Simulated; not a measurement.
Values are calculated unless marked as measured or tabulated.
All-electron atom: Am3+ in [Rn] 5f6.

Code: a radial shooting solver on a logarithmic mesh with Libxc functionals. Model: scalar-relativistic Kohn-Sham, PBE, spin-polarised, spherical densities, finite nucleus; open shells are filled with parallel spins first (spin-orbit coupling, left out, can overturn this in heavy ions); Fermi nuclear charge, rms radius 5.9048 fm.

Energy parts (hartree):
part                       energy
total                 -30364.7796
kinetic                36155.0657
electron-nucleus      -77182.2540
Hartree                11161.9442
exchange-correlation    -499.5354

Orbitals (lengths in bohr, moments of r in powers of bohr):
orbital	occ.	eigenvalue (hartree)	<r>
1s down	1	-4609.375	0.01301
1s up	1	-4609.375	0.01301
2s up	1	-873.4616	0.05460
2s down	1	-873.4611	0.05460
2p up	3	-717.9856	0.05131
2p down	3	-717.9850	0.05131
3s up	1	-223.5846	0.1409
3s down	1	-223.5598	0.1409
3p up	3	-180.7356	0.1459
3p down	3	-180.7096	0.1459
3d up	5	-145.2494	0.1329
3d down	5	-145.2291	0.1329
4s up	1	-58.77067	0.3041
4s down	1	-58.75481	0.3041
4p up	3	-44.78208	0.3288
4p down	3	-44.76902	0.3288
4d up	5	-31.29662	0.3405
4d down	5	-31.28215	0.3405
4f up	7	-17.24047	0.3338
4f down	7	-17.21694	0.3337
5s up	1	-14.01748	0.6269
5s down	1	-13.93806	0.6254
5p up	3	-9.63189	0.7072
5p down	3	-9.52721	0.7049
5d up	5	-5.16761	0.8238
5d down	5	-5.03941	0.8211
6s up	1	-2.90001	1.365
6s down	1	-2.77477	1.378
6p up	3	-1.82712	1.669
6p down	3	-1.73334	1.698
5f up	6	-1.13622	1.231
5f down	0	-1.00658	1.266
6d up	0	-0.86257	2.405
7s up	0	-0.85313	3.109
7s down	0	-0.82366	3.161
6d down	0	-0.81494	2.481

The highest occupied level is 5f up at -30.918 eV. The density falls to 0.001 e/bohr^3 at r = 3.47 bohr. Summed over all electrons, <r^2> = 50.65 bohr^2, which gives a Langevin (diamagnetic) susceptibility term of -40.1 x 10^-6 cm^3/mol.

Timing: the run behind this took 0.36 s (wall time) on one thread (processor not recorded).
